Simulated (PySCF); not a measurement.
Ionisation energy of Bh⁸⁶⁺ by level of theory

Bh⁸⁶⁺ [Ar] 3d3 (4F) → Bh⁸⁷⁺ [Ar] 3d2 (3F), as a difference of total energies. Computed with PySCF 2.14 in an even-tempered Gaussian basis (16 s from 33 bohr⁻², ratio 2.5; 13 p from 43 bohr⁻², ratio 2.5; 7 d from 43 bohr⁻², ratio 2.5; 4 f from 150 bohr⁻², ratio 2.7; 3 g from 230 bohr⁻², ratio 2.7), with the spin-free X2C one-electron Hamiltonian (Gaussian nucleus). Correlated levels: outer shells: [Ne] frozen; virtual orbitals above 40 to 60 times the deepest correlated orbital energy dropped. The calculations carry no spin-orbit coupling.

```
                method  ionisation energy (eV)
                   UHF                 12616.9
                   LDA                 12612.8
                   PBE                 12613.9
                  PBE0                 12615.1
                r2SCAN                 12618.0
                   M06                 12618.5
                  PW91                 12614.9
    MP2 (outer shells)                 12617.1
SCS-MP2 (outer shells)                 12616.8
```

Spin-orbit coupling is strong in these open shells (close to jj coupling). The scalar numbers leave it out and a first-order estimate fails, so it can dominate the gap to the real levels.

Breit and QED terms and the two-electron picture change are absent.

For comparison: 12830 ± 240 eV (theoretical estimate listed by NIST; NIST Atomic Spectra Database, ionization energies).
